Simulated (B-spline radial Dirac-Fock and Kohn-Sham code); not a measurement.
Electron momentum distribution of Md⁷⁶⁺: Compton profiles

System: Md⁷⁶⁺ in the configuration [Ar] 3d7.

Input of the calculation (task.json; shells as n, l, electrons):

```json
{"items": [{
  "Z": 101,
  "q": 76,
  "cfg": [[1, 0, 2], [2, 0, 2], [2, 1, 6], [3, 0, 2], [3, 1, 6], [3, 2, 7]],
  "A": 258,
  "rrms": 5.8921,
  "do": ["scatter"],
  "s": [0.0, 0.08, 0.1, 0.13, 0.15, 0.19, 0.23, 0.29, 0.35, 0.43, 0.53, 0.65, 0.8, 0.98, 1.21, 1.48, 1.82, 2.23, 2.74, 3.37, 4.13, 5.08, 6.23],
  "pz": [0, 0.1, 0.2, 0.3, 0.4, 0.5, 0.6, 0.8, 1.0, 1.2, 1.4, 1.6, 1.8, 2.0, 2.5, 3.0, 4.0, 5.0, 7.0, 10.0, 15.0, 20.0, 30.0, 40.0, 60.0, 100.0],
  "hv_scatter": [1000, 2000, 17479.3, 30000, 50000, 100000, 500000, 1000000]
}]}
```

Run with: `python xray_run.py task.json out`

These are calculated numbers from a B-spline atomic structure program; the model is the impulse approximation on configuration-average Dirac-Fock orbitals. pz is in atomic units of momentum; subshell profiles are per electron, for a selection of subshells; open shells are spread over both j values by their weights.

```csv
pz,J total,J 2s1/2,J 3p1/2,J 3d3/2,J 3d5/2
0,0.5603,0.0229,0.0281,0.0204,0.0212
1,0.5591,0.0229,0.0281,0.0204,0.0212
1.2,0.5586,0.0228,0.0281,0.0204,0.0212
1.4,0.5579,0.0228,0.0281,0.0204,0.0212
1.6,0.5572,0.0228,0.0281,0.0204,0.0212
1.8,0.5564,0.0228,0.0281,0.0204,0.0212
2,0.5554,0.0227,0.0281,0.0204,0.0212
2.5,0.5527,0.0226,0.0281,0.0204,0.0212
3,0.5493,0.0225,0.0281,0.0204,0.0212
4,0.5406,0.0221,0.0279,0.0204,0.0212
5,0.5294,0.0217,0.0277,0.0204,0.0212
7,0.4997,0.0206,0.0266,0.0203,0.0211
10,0.4401,0.0184,0.0233,0.0198,0.0205
15,0.3251,0.0141,0.0147,0.0173,0.0175
20,0.2270,0.00980,0.00699,0.0128,0.0126
30,0.1138,0.00380,0.00141,0.00490,0.00447
40,0.06224,0.00131,0.00108,0.00155,0.00130
60,0.02284,0.000538,0.000707,0.000164,0.000118
100,0.005955,0.000394,0.000135,5.03e-06,2.68e-06
```

J(0) = 0.5603. The 3p3/2 subshell gives the largest part, 23 %.

Mean momentum ⟨p⟩ by subshell (a.u.): 1s1/2 135, 2s1/2 48.1, 2p1/2 61.8, 2p3/2 46.5, 3s1/2 24.3, 3p1/2 28.7, 3p3/2 24.3, 3d3/2 28.9, 3d5/2 27.7.
